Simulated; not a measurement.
Neutral indium, configuration [Kr] 4d10 5s2 5p1. Calculated with a radial shooting solver on a logarithmic mesh with Libxc functionals: scalar-relativistic Kohn-Sham, LDA (Slater exchange, Perdew-Wang correlation), spin-polarised, spherical densities, finite nucleus; open shells are filled with parallel spins first (spin-orbit coupling, left out, can overturn this in heavy ions); Fermi nuclear charge, rms radius 4.6156 fm.

Unscreened Slater integrals over Kohn-Sham orbitals (cm^-1). They are taken over the spin-up orbitals.

| integral | value |
|---|---|
| F0(5p,5p) | 54710 |
| F2(5p,5p) | 28126 |
| F0(5p,5s) | 62755 |
| G1(5p,5s) | 37788 |
| F0(5p,4d) | 71069 |
| F2(5p,4d) | 16090 |
| G1(5p,4d) | 5920.0 |
| G3(5p,4d) | 4836.9 |
| F0(5p,4p) | 72224 |
| F2(5p,4p) | 11803 |
| G0(5p,4p) | 2020.1 |
| G2(5p,4p) | 2517.2 |
| F0(5s,5s) | 76295 |
| F0(5s,4d) | 94682 |
| G2(5s,4d) | 13486 |
| F0(5s,4p) | 97368 |
| G1(5s,4p) | 5525.6 |
| F0(4d,4d) | 168190 |
| F2(4d,4d) | 83165 |
| F4(4d,4d) | 54305 |
| F0(4d,4p) | 187460 |
| F2(4d,4p) | 92443 |
| G1(4d,4p) | 116800 |
| G3(4d,4p) | 71415 |
| F0(4p,4p) | 214280 |
| F2(4p,4p) | 112000 |

Derived for the open shells (J is the average intra-shell exchange parameter used in DFT+U). 5p: J = F2/5 = 5625 cm^-1.

Time and hardware: the run behind this took 0.2 s of wall time on one thread (processor not recorded).
